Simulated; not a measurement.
Pu61+, configuration [Ar] 3d10 4s2 4p3 (the NIST ground configuration).

Calculated with a radial shooting solver on a logarithmic mesh with Libxc functionals: non-relativistic Kohn-Sham, PBE, spin-polarised, spherical densities, point nucleus; open shells are filled with parallel spins first (spin-orbit coupling, left out, can overturn this in heavy ions); relativity is left out, which matters for an element this heavy.

Energy parts (eV):
total: -650730.41
kinetic: 650680.19
electron-nucleus: -1401884.17
Hartree: 108779.21
exchange-correlation: -8305.63

Orbitals (lengths in bohr, moments of r in powers of bohr; <r^-3> diverges for s and p1/2; r(max) is where P^2 peaks):
orbital	occ.	eigenvalue (eV)	<r^-3>	<r^2>	<r^4>	r(max)
1s up	1	-108686.9	-	0.0003455	3.005e-07	0.01068
1s down	1	-108682.7	-	0.0003455	3.005e-07	0.01068
2s up	1	-21886.54	-	0.005275	0.00004638	0.05770
2s down	1	-21884.39	-	0.005275	0.00004637	0.05770
2p up	3	-21320.16	30200	0.003869	0.00002867	0.04463
2p down	3	-21316.57	30190	0.003869	0.00002867	0.04464
3s up	1	-8031.946	-	0.03040	0.001349	0.1541
3s down	1	-8028.017	-	0.03036	0.001345	0.1541
3p up	3	-7766.378	7203	0.02758	0.001155	0.1441
3p down	3	-7761.974	7204	0.02755	0.001152	0.1442
3d up	5	-7282.519	1312	0.02066	0.0007161	0.1120
3d down	5	-7278.641	1313	0.02064	0.0007141	0.1120
4s up	1	-4075.936	-	0.1096	0.01644	0.3127
4s down	1	-4055.886	-	0.1098	0.01650	0.3125
4p up	3	-3954.767	2546	0.1065	0.01575	0.3066
4p down	0	-3934.920	2549	0.1066	0.01580	0.3063

The highest occupied level is 4p up at -3954.8 eV. For comparison, the ionisation energy in NIST's Atomic Spectra Database is 4068 eV (theoretical). In exact Kohn-Sham theory the highest level is minus the ionisation energy; the functional's error, spin-orbit coupling or QED terms that a run lacks, the filling of open shells and the uncertainty of a tabulated value can all part the two. The spin density at the nucleus is -10.82 e/bohr^3 (1s -12.18, 2s 1.30, 3s -1.92, 4s 1.99). Spin moment in Bohr magnetons: 3. The density falls to 0.001 e/bohr^3 at r = 0.78 bohr. Virial ratio -V/T = 2.00008. The electron density at the nucleus is 6.012e+05 e/bohr^3. Summed over all electrons, <r^2> = 1.006 bohr^2, which gives a Langevin (diamagnetic) susceptibility term of -0.797 x 10^-6 cm^3/mol.

The calculation behind this took 0.12 s on one thread (processor not recorded).
